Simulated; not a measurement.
Consider the formal exchange of groups at a B–C bond: `CB[SiH2]N` + `[CH3][AlH2]` → `N[SiH2]B[CH2][AlH2]` + CH₄.

Calculated with an electronic-structure code (gas phase, PBE0-D4/def2-TZVP geometries, no zero-point term in ΔE). CCSD(T)/CBS is the MP2 limit (def2-TZVPP, def2-QZVPP) plus CCSD(T) − MP2 in def2-TZVPP, frozen cores. This one scheme is used for every species. Functionals use def2-TZVPP. B3LYP here is the variant with VWN-RPA as its local correlation; programs differ in this. Each species was taken in one conformer, which may not be the lowest. Close contacts that the SMILES don't draw, and that count in the energies: H···Al 1.86 Å in `N[SiH2]B[CH2][AlH2]`.

(1) Is it downhill or uphill in electronic energy at CCSD(T)/CBS, and by how much? (Best estimate.)

(2) What do these levels give: r2SCAN-D4, PBE0-D4, B3LYP-D4, PBE, CCSD/def2-TZVPP, SCS-MP2/def2-QZVPP? (An estimate is asked.)

Largest T1 diagnostic among the species: 0.013.

Answers

(1) The program gave: Downhill: ΔE = -80.5 kJ/mol.

(2) The program gave: r2SCAN-D4 -92.5, PBE0-D4 -90.2, B3LYP-D4 -73.5, PBE -90.0, CCSD/def2-TZVPP -70.0, SCS-MP2/def2-QZVPP -72.6 kJ/mol.

The D4 term adds −11.9 kJ/mol with B3LYP and −6.4 kJ/mol with PBE0; it sums over pairs of atoms, weighted by their polarisabilities, and B3LYP, whose exchange is more repulsive, gets the larger term. In def2-TZVPP, CCSD(T) changes the Hartree–Fock value by −54.7 kJ/mol (the triples alone add −10.5 kJ/mol) and MP2 changes it by −58.6 kJ/mol. From PBE to PBE0 (25 % exact exchange), in def2-TZVPP and without D4, ΔE moves by +6.2 kJ/mol.

Wall-clock times of runs on species here (5 to 14 atoms): PBE0-D4/def2-TZVPP single point (4 runs), 0.25 to 4.6 s each; CCSD(T)/def2-TZVPP single point (4 runs), 0.55 s to 14 min each. They ran on 2 to 4 threads of Arm Neoverse V1 or Arm Neoverse V2 (where recorded). Some hosts were shared with other jobs. The program was a development build.
